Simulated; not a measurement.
Charge is removed step by step from the 4p3/2 level of Tc3+, starting from [Ar] 3d10 4s2 4p(1/2: 2, 3/2: 4) 4d4. All-electron calculation, Dirac Kohn-Sham, PBE, spin-unpolarised, spherical densities, finite nucleus; open shells fill j = l - 1/2 first; Fermi nuclear charge, rms radius 4.4112 fm. Program: a radial shooting solver on a logarithmic mesh with Libxc functionals. At the starting occupation the eigenvalue is -74.272 eV. Estimate the energy to remove one whole electron from this level, the eigenvalue at the end, and how far E(n) bends from a straight line.

Answer. Delta-SCF 82.504 eV; final eigenvalue -90.913 eV; the deviation from the straight line is -2.081 eV at 0.5 electron removed, the largest on the grid computed. Slater's transition state (half an electron removed) gives 82.460 eV. Integrating minus the eigenvalue over the occupation (Janak's theorem) gives 82.504 eV. The mean slope of the eigenvalue, de/dn, is 16.6 eV per electron.

Cost: 11 timed runs behind this needed 0.13 to 0.14 s of wall time each (median 0.13 s), on one thread (processor not recorded).
